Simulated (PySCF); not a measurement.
# ³¹P chemical shifts

PySCF 2.14.0 with density-fitted response routines calculation with GFN2-xTB structure and shielding tensors at PBE0/pcSseg-1 (GIAO); single conformer, in vacuum, no relativistic terms, rapidly exchanging positions averaged.

Shieldings were converted by a linear fit to measured shifts: ³¹P: δ = 270.09 − 0.828σ (rms 18.1 ppm, 64 shifts vs H3PO4, solution or neat liquid). Occasional misses reach two or three times the rms, and more in compound classes unlike the fitted ones.

Question: Give the ³¹P shifts of `C=C[C@@H]1CCC[P@H]1=O`, `CC1=C[P@@](C)(=O)CC1`, `CC1=CC[P@](C)(=O)C1`, `CP1(=N[SiH3])CCSCC1`, `CC1=C(C)C[PH](=O)C1`.

Answer: 
```tsv
compound	environment	δ (ppm)
C=C[C@@H]1CCC[P@H]1=O	phosphorus bonded to 2 C, O, H, in a 5-membered ring	24.8
CC1=C[P@@](C)(=O)CC1	phosphorus bonded to 3 C, O, in a 5-membered ring	36.9
CC1=CC[P@](C)(=O)C1	phosphorus bonded to 3 C, O, in a 5-membered ring	40.5
CP1(=N[SiH3])CCSCC1	phosphorus bonded to 3 C, N, in a 6-membered ring	-5.9
CC1=C(C)C[PH](=O)C1	phosphorus bonded to 2 C, O, H, in a 5-membered ring	13.8
```

Question: Order these by ³¹P shift, lowest first.
A. CC[P@@](=O)(O)C(F)(F)F
B. C#Cc1cpc(CC)s1
C. C=CC[P@@](C)(=O)C=C
D. CP1CCC(=O)CC1

Answer: D (-56.6 ppm, phosphorus bonded to 3 C, in a 6-membered ring), C (7.4 ppm, phosphorus bonded to 3 C, O), A (28.4 ppm, phosphorus bonded to 2 C, 2 O), B (186.6 ppm, phosphorus bonded to 2 C, in a 5-membered ring).

Run times: 9 timed runs behind this (PBE0/pcSseg-1 NMR shielding; inputs of 15 to 23 atoms) needed 33 s to 3.1 min of wall time each (median 55 s), on one thread of various AMD EPYC and Arm Neoverse processors (where recorded). Some hosts were shared with other jobs.
